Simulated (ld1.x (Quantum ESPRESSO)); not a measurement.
## curium RRKJ: all-electron and pseudo phase curves

curium (Cm), norm-conserving RRKJ (Kleinman–Bylander form), made with ld1.x (Quantum ESPRESSO) 7.5 (LDA (PZ), scalar-relativistic). Core [Xe] 4f14 5d10 6s2, reference 5f7 6p6 6d1 7s0 7p0 (charge +2). Waves: 6p (bound): rc 2.85 bohr; 6d (bound): rc 2.15 bohr; 5f (bound): rc 1.60 bohr; 7s (bound, empty): rc 2.95 bohr. Local part: the s channel. Core correction: none.

The phase is arctan(r·u′/u) with u = r·R(r), unwrapped; energies in Ry, scanned from -5 to 5 Ry. A pole is an energy at which the radial function vanishes at the test radius. The pseudo phase is shifted by a multiple of π to meet the all-electron one at the reference energy, and phase errors are pseudo minus all-electron; the curves can meet again beyond the range given. Levels narrower than the energy grid can be missing from the lists of poles.

```
channel  radius (bohr)  reference energy (Ry)  poles, all-electron  poles, pseudo  unbroken range about the reference energy with phases within 0.05 rad  phase error 1 Ry above the reference energy (rad)
      s           3.21                  -1.19                 0.47     0.30, 3.75                                                              below 0.9                                             -0.014
      p           3.21                  -2.94          -2.85, 2.08    -2.84, 3.40                                                             below -1.4                                             +0.019
      d           3.21                  -1.09          -0.48, 4.50          -0.46                                                              below 0.6                                             +0.015
      f           3.21                  -1.54          -1.50, 2.22    -1.50, 4.15                                                           -1.6 to -0.7                                             +0.074
```

Phases in the f channel:

```json
{"E (Ry)": "-5.00", "all-electron": "1.425", "pseudo": "1.425"}
{"E (Ry)": "-4.74", "all-electron": "1.420", "pseudo": "1.421"}
{"E (Ry)": "-4.48", "all-electron": "1.415", "pseudo": "1.417"}
{"E (Ry)": "-4.22", "all-electron": "1.410", "pseudo": "1.411"}
{"E (Ry)": "-3.96", "all-electron": "1.404", "pseudo": "1.406"}
{"E (Ry)": "-3.70", "all-electron": "1.397", "pseudo": "1.399"}
{"E (Ry)": "-3.44", "all-electron": "1.390", "pseudo": "1.392"}
{"E (Ry)": "-3.18", "all-electron": "1.381", "pseudo": "1.384"}
{"E (Ry)": "-2.92", "all-electron": "1.371", "pseudo": "1.375"}
{"E (Ry)": "-2.66", "all-electron": "1.358", "pseudo": "1.363"}
{"E (Ry)": "-2.40", "all-electron": "1.342", "pseudo": "1.349"}
{"E (Ry)": "-2.14", "all-electron": "1.320", "pseudo": "1.329"}
{"E (Ry)": "-1.88", "all-electron": "1.280", "pseudo": "1.293"}
{"E (Ry)": "-1.62", "all-electron": "1.022", "pseudo": "1.051"}
{"E (Ry)": "-1.36", "all-electron": "-1.766", "pseudo": "-1.751"}
{"E (Ry)": "-1.10", "all-electron": "-1.846", "pseudo": "-1.820"}
{"E (Ry)": "-0.84", "all-electron": "-1.903", "pseudo": "-1.862"}
{"E (Ry)": "-0.58", "all-electron": "-1.974", "pseudo": "-1.906"}
{"E (Ry)": "-0.32", "all-electron": "-2.081", "pseudo": "-1.962"}
{"E (Ry)": "-0.06", "all-electron": "-2.275", "pseudo": "-2.040"}
{"E (Ry)": "0.20", "all-electron": "-2.689", "pseudo": "-2.159"}
{"E (Ry)": "0.46", "all-electron": "-3.462", "pseudo": "-2.360"}
{"E (Ry)": "0.72", "all-electron": "-4.073", "pseudo": "-2.726"}
{"E (Ry)": "0.98", "all-electron": "-4.355", "pseudo": "-3.308"}
{"E (Ry)": "1.24", "all-electron": "-4.497", "pseudo": "-3.846"}
{"E (Ry)": "1.50", "all-electron": "-4.582", "pseudo": "-4.161"}
{"E (Ry)": "1.76", "all-electron": "-4.641", "pseudo": "-4.336"}
{"E (Ry)": "2.02", "all-electron": "-4.685", "pseudo": "-4.442"}
{"E (Ry)": "2.28", "all-electron": "-4.721", "pseudo": "-4.512"}
{"E (Ry)": "2.54", "all-electron": "-4.753", "pseudo": "-4.562"}
{"E (Ry)": "2.80", "all-electron": "-4.785", "pseudo": "-4.600"}
{"E (Ry)": "3.06", "all-electron": "-4.817", "pseudo": "-4.630"}
{"E (Ry)": "3.32", "all-electron": "-4.855", "pseudo": "-4.654"}
{"E (Ry)": "3.58", "all-electron": "-4.902", "pseudo": "-4.675"}
{"E (Ry)": "3.84", "all-electron": "-4.968", "pseudo": "-4.693"}
{"E (Ry)": "4.10", "all-electron": "-5.074", "pseudo": "-4.709"}
{"E (Ry)": "4.36", "all-electron": "-5.285", "pseudo": "-4.724"}
{"E (Ry)": "4.62", "all-electron": "-5.818", "pseudo": "-4.739"}
{"E (Ry)": "4.88", "all-electron": "-6.793", "pseudo": "-4.753"}
```

Run time: the calculation behind this took 3.3 s on one thread (processor not recorded).
